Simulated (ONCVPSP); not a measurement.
**Building the ONCV potential for Tb (PBE, scalar-relativistic).**

- Element: Tb (Z = 65)
- Generator: ONCVPSP 4.0.1
- Type: optimised norm-conserving Vanderbilt (ONCV)
- Functional: PBE
- Relativity: scalar-relativistic
- Frozen core: [Kr] 4d10
- Valence charge: 19
- Reference configuration: 4f9 5s2 5p6 (charge +2)
- Partial waves: 5s: rc 0.50 bohr, ncon 3, nbas 5, qcut 16.8 1/bohr, 3 projectors, debl 4 Ha; 5p: rc 2.60 bohr, ncon 4, nbas 7, qcut 4.5 1/bohr, 1 projector; d scattering state at 0.23 Ha: rc 2.50 bohr, ncon 3, nbas 6, qcut 4.4 1/bohr, 1 projector; 4f: rc 1.00 bohr, ncon 4, nbas 8, qcut 20.3 1/bohr, 3 projectors, debl 0.9 Ha
- Local potential: polynomial inside 0.50 bohr (lpopt 4, dvloc0 6 Ha)
- Core correction: none

All-electron outer shells of the reference configuration (PBE, scalar-relativistic, ld1.x):

```json
{"shell": "5p", "level (eV)": "-38.69", "outermost node (bohr)": "0.69", "outermost maximum (bohr)": "1.35"}
{"shell": "4f", "level (eV)": "-16.82", "outermost node (bohr)": "–", "outermost maximum (bohr)": "0.56"}
```

(1) Does this generation succeed?

Results:

(1) No. ONCVPSP 4.0.1 stopped with "ERROR pspot: first pseudo wave function has node, program will stop": the optimised pseudo-wave of the first projector has a node, so the radial equation cannot be inverted for a potential. The 5s radius of 0.50 bohr lies inside the outermost node of the all-electron wave at 0.64 bohr. It happened in the s channel.

Cost: the ONCVPSP run behind this lasted 0.27 s of wall time on one thread (processor not recorded).
